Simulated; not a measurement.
The numbers below are computed, except where a source is named.
Sg, 106 electrons, occupied as [Rn] 5f14 6d4 7s2.

Level of theory: scalar-relativistic Kohn-Sham, LB94 model potential, spin-polarised, spherical densities, finite nucleus; open shells are filled with parallel spins first (spin-orbit coupling, left out, can overturn this in heavy ions); Fermi nuclear charge, rms radius 5.97 fm (estimated from 0.836 A^(1/3) + 0.57 fm) (a radial shooting solver on a logarithmic mesh with Libxc functionals).

Energy parts (eV):
kinetic: 1398187.61
electron-nucleus: -2882602.60
Hartree: 400269.91
(The LB94 potential has no energy functional, so no total or exchange-correlation energy is given.)

Orbitals (lengths in bohr, moments of r in powers of bohr):
\begin{tabular}{lrrr}
orbital & occ. & eigenvalue (eV) & <r^4> \\ \hline
1s down & 1 & -166199.7 & 8.743e-08 \\
1s up & 1 & -166199.7 & 8.743e-08 \\
2s up & 1 & -32972.15 & 0.00001104 \\
2s down & 1 & -32972.13 & 0.00001104 \\
2p up & 3 & -25701.71 & 0.00001208 \\
2p down & 3 & -25701.68 & 0.00001208 \\
3s up & 1 & -8701.913 & 0.0003901 \\
3s down & 1 & -8701.870 & 0.0003901 \\
3p up & 3 & -6745.626 & 0.0005340 \\
3p down & 3 & -6745.589 & 0.0005340 \\
3d up & 5 & -5412.557 & 0.0004239 \\
3d down & 5 & -5412.494 & 0.0004239 \\
4s up & 1 & -2406.432 & 0.007425 \\
4s down & 1 & -2406.353 & 0.007426 \\
4p up & 3 & -1773.700 & 0.01133 \\
4p down & 3 & -1773.642 & 0.01133 \\
4d up & 5 & -1266.299 & 0.01376 \\
4d down & 5 & -1266.246 & 0.01376 \\
4f up & 7 & -773.2900 & 0.01306 \\
4f down & 7 & -773.2420 & 0.01306 \\
5s up & 1 & -586.7468 & 0.1127 \\
5s down & 1 & -586.6182 & 0.1127 \\
5p up & 3 & -378.3079 & 0.2001 \\
5p down & 3 & -378.1553 & 0.2003 \\
5d up & 5 & -199.4009 & 0.3651 \\
5d down & 5 & -199.3214 & 0.3664 \\
6s down & 1 & -97.7611 & 2.350 \\
6s up & 1 & -97.2799 & 2.359 \\
6p down & 3 & -46.4037 & 6.295 \\
6p up & 3 & -46.0168 & 6.518 \\
5f down & 7 & -36.0118 & 1.412 \\
5f up & 7 & -35.8726 & 1.419 \\
7s up & 1 & -11.4763 & 136.9 \\
7s down & 1 & -10.3010 & 144.4 \\
6d up & 4 & -8.5796 & 69.00 \\
6d down & 0 & -8.0293 & 62.06 \\
\end{tabular}

The highest occupied level is 6d up at -8.580 eV. Summed over all electrons, <r^2> = 81.25 bohr^2, which gives a Langevin (diamagnetic) susceptibility term of -64.3 x 10^-6 cm^3/mol. The electron density at the nucleus is 2.347e+07 e/bohr^3 (large components only).

Run time: the run behind this took 4.6 s of wall time on one thread (processor not recorded).
